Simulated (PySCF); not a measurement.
Species: C₅H₈AsN.
SMILES with atom numbers: `[H]/[N:5]=[CH:4]\[C@@H:3]([C:2]#[CH:1])[CH2:6][AsH2:7]` (hydrogens: H8 on C1; H9 on C3; H10 on C4; H11 on N5; H12, H13 on C6; H14, H15 on As7)

Torsions of this conformer, `[H]/[N:5]=[CH:4]\[C@@H:3]([C:2]#[CH:1])[CH2:6][AsH2:7]`: C2–C3–C4–N5 -119°, C2–C3–C6–As7 -175°, H–As7–C6–C3 73°, H–As7–C6–C3 163°.

The closed-shell ground state was solved at several levels (PySCF, density fitting, gas phase). Isolated species at its GFN2-xTB geometry (one conformer only). The calculation is non-relativistic and has no spin–orbit coupling, an omission that weighs most on arsenic.

| level | basis functions | HOMO (eV) | LUMO (eV) | gap (eV) | dipole (D) |
| --- | --- | --- | --- | --- | --- |
| PBE0/pcSseg-1 | 183 | -7.32 | -0.30 | 7.02 | 2.66 |
| CAM-B3LYP/def2-SVPD | 222 | -8.70 | 0.69 | 9.39 | 2.62 |

Q: Estimate the row for B3LYP/pcJ-1 (pcSseg-1 on As), a basis of 283 functions; the other rows only guide the guess.

A: HOMO -7.08 eV, LUMO -0.52 eV, gap 6.56 eV, dipole 2.54 D.

Q: Over all these levels, which gives the widest orbital gap and which the narrowest?

A: CAM-B3LYP/def2-SVPD (range-separated hybrid) has the widest, 9.39 eV, and B3LYP/pcJ-1 (pcSseg-1 on As) (global hybrid, 20 % exact exchange) the narrowest, 6.56 eV. Functional and basis both differ between the two, so the spread mixes both effects.

Q: How far do the dipole and the HOMO energy spread over the levels?

A: The dipole runs from 2.54 to 2.66 D (mean 2.61 D) and the HOMO from -8.70 to -7.08 eV.

Timing: 3 timed runs behind this (inputs of 15 atoms) needed 64 s to 2.8 min of wall time each, on one thread of Arm Neoverse N1. Of these: PBE0/pcSseg-1 NMR shielding, 64 s; TDDFT CAM-B3LYP/def2-SVPD, 1.8 min. The times give a sense of scale, and aren't a controlled comparison. The hosts were shared, so the times are rough.
